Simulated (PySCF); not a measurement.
Here is a job for PySCF on the radical CH2–NH–CH3, with its N–H bond stretched to twice its length.
```python
from pyscf import gto, scf, dft

mol = gto.Mole()
mol.atom = '''
    C    -0.10972354   -0.15634997    1.26440068
    N     0.10982201    0.48479466    0.05186353
    C    -0.00538562   -0.28027714   -1.16365005
    H     0.06635704    0.43135103    2.14529827
    H    -0.90801326   -0.87495642    1.27945416
    H     1.71235077    1.72173646    0.07685921
    H     0.81807734   -0.99357777   -1.30516267
    H    -0.02617055    0.40042004   -2.01496601
    H    -0.93943611   -0.84030228   -1.13653354
'''
mol.basis = 'def2-svp'
mol.spin = 1
mol.verbose = 4
mol.build()

mf = dft.UKS(mol)
mf.xc = 'r2scan'
mf.kernel()
```

**Question.** What is the computed Mulliken (on the basis functions themselves) charges in atom order (R2SCAN/def2-SVP (PySCF))?

**Answer.** C1 0.03, N2 -0.29, C3 0.07, H4 0.08, H5 0.05, H6 -0.09, H7 0.07, H8 0.06, H9 0.02

**Question.** What is the computed <S^2> (R2SCAN/def2-SVP)?

**Answer.** 0.786

These values belong to the state on which the SCF converged, which isn't shown to be the lowest.
